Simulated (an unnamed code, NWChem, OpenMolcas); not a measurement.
**A ladder of methods for CH2BCl2F (SMILES FB(Cl)CCl)**

CH2BCl2F has 7 atoms, charge 0, and is taken as a singlet. As SMILES, `FB(Cl)CCl`. Geometry: relaxed at PBE0-D4/def2-TZVP. This is one conformer, not always the lowest.

Quantity: the vertical ionisation energy (to the doublet cation), in eV. The values are calculated.

```json
{"level": "BLYP/6-31G* (spherical functions)", "kind": "GGA", "program": "OpenMolcas", "value (eV)": "10.22"}
{"level": "PBE/6-31G* (spherical functions)", "kind": "GGA", "program": "OpenMolcas", "value (eV)": "10.40"}
{"level": "TPSS/6-31G* (spherical functions)", "kind": "meta-GGA", "program": "OpenMolcas", "value (eV)": "10.48"}
{"level": "M06-2X/6-31G* (spherical functions)", "kind": "hybrid meta-GGA", "program": "NWChem", "value (eV)": "11.27"}
{"level": "B3LYP/6-31G* (spherical functions)", "kind": "global hybrid", "program": "NWChem", "value (eV)": "10.83"}
{"level": "BHLYP/6-31G* (spherical functions)", "kind": "global hybrid", "program": "unnamed code", "value (eV)": "11.20", "CPU time (all runs)": "45 s"}
{"level": "r2SCAN0/6-31G* (spherical functions)", "kind": "hybrid meta-GGA", "program": "unnamed code", "value (eV)": "11.09", "CPU time (all runs)": "94 s"}
{"level": "CCSD/6-31G* (spherical functions)", "kind": "coupled cluster or CI", "program": "unnamed code", "value (eV)": "10.93", "CPU time (all runs)": "2 min"}
```

The values span 10.22 to 11.27 eV. CPU times are rough (shared hosts, several kinds of processor).

Hardware used for the timed runs behind this: one thread of Arm Neoverse V2 or Intel Xeon Platinum 8259CL (Skylake/Cascade Lake). The machines were shared, and the unnamed code was a development build.
